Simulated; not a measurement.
Problem. Coulomb parameter of the 5f shell of the mendelevium ion Md3+ in the model configuration [Rn] 5f11 6d1, as a second difference U = [E(n + 0.25) + E(n - 0.25) - 2 E(n)] / (0.25)^2 with all orbitals relaxed. "Bare": the charge of the atom changes with n. "Screened": the 6d shell takes up the change at fixed total charge, which measures U(5f,5f) + U(6d,6d) - 2 U(5f,6d). Method: Dirac Kohn-Sham, PBE, spin-unpolarised, spherical densities, point nucleus; open shells are shared between the two j in proportion to 2j + 1; computed with a radial shooting solver on a logarithmic mesh with Libxc functionals. Estimate both.

Solution. U(bare) = 16.439 eV, U(screened by 6d) = 3.391 eV.

Cost: 5 timed runs behind this took 0.25 to 0.26 s of wall time each (median 0.25 s), on one thread (processor not recorded).
